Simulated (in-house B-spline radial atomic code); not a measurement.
Whole-atom quantities along the 49-electron series, configuration [Kr] 4d10 4f3. Breit and QED terms are first order and not part of the total energy; the density at the nucleus is averaged over the nuclear charge. Computed with an all-electron radial atomic-structure program (B-spline basis): Dirac-Hartree-Fock, average of the configuration, finite nuclei.

| ion | Z | E/Z² (Eh) | Σ<r²> (bohr²) | n(0)/Z³ (bohr⁻³) | Lamb diamagnetic shielding (ppm) | repulsion over attraction | Breit energy (eV) | self-energy (eV) | vacuum polarisation (eV) | Dirac less non-relativistic energy (Eh) |
| --- | --- | --- | --- | --- | --- | --- | --- | --- | --- | --- |
| Gd15+ | 64 | -2.7355 | 9.7212 | 2.2444 | 7475.55 | 0.1309 | 277.6 | 220.83 | -34.515 | -453.44 |
| Tb16+ | 65 | -2.7527 | 9.1458 | 2.3366 | 7637.72 | 0.12924 | 292.78 | 233.82 | -37.078 | -485.84 |
| Dy17+ | 66 | -2.7698 | 8.6248 | 2.4015 | 7801.09 | 0.1276 | 308.54 | 247.42 | -39.783 | -519.98 |
| Ho18+ | 67 | ? | ? | ? | ? | ? | ? | ? | ? | ? |
| Er19+ | 68 | -2.8033 | 7.7171 | 2.5787 | 8132.18 | 0.12438 | 341.89 | 276.52 | -45.744 | -594.14 |
| Tm20+ | 69 | -2.8199 | 7.3194 | 2.6804 | 8299.98 | 0.12279 | 359.5 | 292.08 | -49.015 | -634.29 |
| Yb21+ | 70 | -2.8363 | 6.9531 | 2.7696 | 8469.26 | 0.12122 | 377.76 | 308.33 | -52.475 | -676.55 |
| Lu22+ | 71 | -2.8525 | 6.6149 | 2.8671 | 8640.19 | 0.11968 | 396.68 | 325.33 | -56.154 | -721.06 |
| Hf23+ | 72 | -2.8687 | 6.3016 | 2.984 | 8812.87 | 0.11815 | 416.28 | 343.09 | -60.077 | -767.96 |
| Ta24+ | 73 | -2.8847 | 6.0107 | 3.1024 | 8987.31 | 0.11664 | 436.58 | 361.64 | -64.241 | -817.29 |
| W25+ | 74 | -2.9006 | 5.74 | 3.2248 | 9163.56 | 0.11515 | 457.58 | 381.03 | -68.661 | -869.16 |
| Re26+ | 75 | -2.9165 | 5.4876 | 3.3561 | 9341.73 | 0.11368 | 479.32 | 401.28 | -73.359 | -923.68 |
| Os27+ | 76 | -2.9322 | 5.2517 | 3.4854 | 9521.83 | 0.11223 | 501.81 | 422.43 | -78.339 | -980.93 |
| Ir28+ | 77 | -2.9479 | 5.0308 | 3.6344 | 9704.08 | 0.1108 | 525.06 | 444.51 | -83.644 | -1041.1 |
| Pt29+ | 78 | -2.9635 | 4.8237 | 3.7829 | 9888.41 | 0.10939 | 549.1 | 467.57 | -89.269 | -1104.23 |
| Au30+ | 79 | -2.979 | 4.6292 | 3.9434 | 10075 | 0.108 | 573.95 | 491.65 | -95.249 | -1170.49 |
| Hg31+ | 80 | -2.9945 | 4.4461 | 4.1074 | 10263.9 | 0.10662 | 599.63 | 516.79 | -101.59 | -1239.97 |
| Tl32+ | 81 | -3.01 | 4.2737 | 4.2856 | 10455.3 | 0.10526 | 626.15 | 543.05 | -108.34 | -1312.86 |
| Pb33+ | 82 | -3.0254 | 4.1111 | 4.469 | 10649.1 | 0.10392 | 653.54 | 570.47 | -115.5 | -1389.24 |
| Bi34+ | 83 | ? | ? | ? | ? | ? | ? | ? | ? | ? |
| Po35+ | 84 | ? | ? | ? | ? | ? | ? | ? | ? | ? |
| At36+ | 85 | -3.0716 | 3.6745 | 5.0987 | 11247 | 0.099996 | 741.18 | 660.16 | -139.83 | -1641.05 |

Task: Fill in the row of Ho18+.

Result: E/Z² (Eh): -2.7866; Σ<r²> (bohr²): 8.1506; n(0)/Z³ (bohr⁻³): 2.4926; Lamb diamagnetic shielding (ppm): 7965.93; repulsion over attraction: 0.12598; Breit energy (eV): 324.91; self-energy (eV): 261.65; vacuum polarisation (eV): -42.676; Dirac less non-relativistic energy (Eh): -556.08.

Task: Fill in the row of Bi34+.

Result: E/Z² (Eh): -3.0408; Σ<r²> (bohr²): 3.9574; n(0)/Z³ (bohr⁻³): 4.6645; Lamb diamagnetic shielding (ppm): 10845.6; repulsion over attraction: 0.1026; Breit energy (eV): 681.83; self-energy (eV): 599.09; vacuum polarisation (eV): -123.12; Dirac less non-relativistic energy (Eh): -1469.3.

Task: Fill in the row of Po35+.

Result: E/Z² (Eh): -3.0562; Σ<r²> (bohr²): 3.8121; n(0)/Z³ (bohr⁻³): 4.8623; Lamb diamagnetic shielding (ppm): 11044.7; repulsion over attraction: 0.10129; Breit energy (eV): 711.03; self-energy (eV): 628.97; vacuum polarisation (eV): -131.19; Dirac less non-relativistic energy (Eh): -1553.12.

Task: With what power of Z does the column «self-energy (eV)» change over this range?

Result: A fit of the logarithm of its size against log Z from Z = 64 to 85 has slope 3.86. One-loop self-energy scales as Z⁴F(Zα), where F varies slowly.

Run times: 44 timed runs behind this took 0.06 to 1.6 s of wall time each (median 0.47 s), on one thread (processor not recorded).
